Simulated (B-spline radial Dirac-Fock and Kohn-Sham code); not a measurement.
# EELS cross sections of the Am M3 edge

System: the Am atom in the configuration [Rn] 5f7 7s2. Level of theory: the first Born approximation with generalised oscillator strengths from a Dirac-Hartree-Slater potential (longitudinal and transverse terms; continuum final states only, so no white lines or fine structure); a radial atomic solver. The edge is taken at 4698.0 eV (tabulated value).

Input of the calculation (task.json; shells as n, l, electrons):

```json
{"items": [{
  "Z": 95,
  "q": 0,
  "cfg": [[1, 0, 2], [2, 0, 2], [2, 1, 6], [3, 0, 2], [3, 1, 6], [3, 2, 10], [4, 0, 2], [4, 1, 6], [4, 2, 10], [4, 3, 14], [5, 0, 2], [5, 1, 6], [5, 2, 10], [5, 3, 7], [6, 0, 2], [6, 1, 6], [7, 0, 2]],
  "A": 243,
  "rrms": 5.9048,
  "do": "eels",
  "beams": [[60, 5], [60, 10], [60, 50], [80, 100], [100, 5], [100, 20], [100, 100], [120, 10], [120, 20], [120, 100], [200, 10], [200, 20], [200, 100], [300, 10]],
  "edges": {"M3": 4698.0}
}]}
```

Command: `python xray2_run.py task.json out`

Generalised oscillator strength df/dE of the whole subshell in 10⁻³ per eV, against momentum transfer:

```
q (1/a₀)  3 eV above  6 eV above  10 eV above  200 eV above
  0.0400       0.693       0.637        0.614         0.566
  0.0527       0.693       0.637        0.614         0.566
  0.0695       0.693       0.637        0.614         0.566
  0.0916       0.693       0.637        0.614         0.566
   0.121       0.693       0.637        0.614         0.566
   0.159       0.693       0.637        0.614         0.566
   0.210       0.693       0.637        0.614         0.566
   0.277       0.693       0.637        0.614         0.566
   0.365       0.693       0.637        0.614         0.566
   0.481       0.692       0.636        0.614         0.566
   0.634       0.692       0.636        0.614         0.566
   0.836       0.690       0.636        0.614         0.567
    1.10       0.688       0.635        0.614         0.568
    1.45       0.685       0.633        0.614         0.569
    1.91       0.679       0.630        0.614         0.571
    2.52       0.669       0.625        0.613         0.576
    3.33       0.652       0.616        0.612         0.583
    4.39       0.623       0.600        0.608         0.594
    5.78       0.576       0.573        0.599         0.610
    7.62       0.501       0.525        0.575         0.625
    10.0       0.397       0.448        0.521         0.616
    13.2       0.276       0.337        0.415         0.537
    17.5       0.162       0.205        0.261         0.359
    23.0      0.0719      0.0896        0.113         0.161
    30.3      0.0206      0.0256       0.0322        0.0462
    40.0     0.00470     0.00537      0.00636       0.00865
```

As q goes to zero the values tend to the optical oscillator strength. At 200 eV above the edge the largest value on this grid is at q = 7.62 per a₀; a free electron at rest would take up the loss of 4898 eV at q = 19.0 per a₀, where the Bethe ridge forms once the loss is well above the edge energy.
